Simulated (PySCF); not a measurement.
Stepwise substitution at one centre (Si Br-C2H5). All species are isolated molecules in the gas phase. One relaxed conformer stands for each flexible species; it need not be the lowest. Strings in code marks are SMILES.

Method: PBE-D3(BJ)/def2-TZVP // B3LYP-D3(BJ)/def2-SVP (PySCF). 

```json
[
 {"species": "0 of 4 Br replaced by C2H5 (`Br[Si](Br)(Br)Br`)", "S1 oscillator strength": "0.000", "LUMO (eV)": "-2.78"},
 {"species": "1 of 4 Br replaced by C2H5 (`CC[Si](Br)(Br)Br` (C–C–Si–Br torsion 60°))", "S1 oscillator strength": "0.000", "LUMO (eV)": "-1.89"},
 {"species": "2 of 4 Br replaced by C2H5 (`CC[Si](Br)(Br)CC` (C–C–Si–Br torsion 64°, Br–Si–C–C torsion -178°))", "S1 oscillator strength": "0.020", "LUMO (eV)": "-0.95"},
 {"species": "3 of 4 Br replaced by C2H5 (`CC[Si](Br)(CC)CC`)", "S1 oscillator strength": "0.005", "LUMO (eV)": "-0.17"},
 {"species": "4 of 4 Br replaced by C2H5 (`CC[Si](CC)(CC)CC`)", "S1 oscillator strength": "0.004", "LUMO (eV)": "–"}
]
```
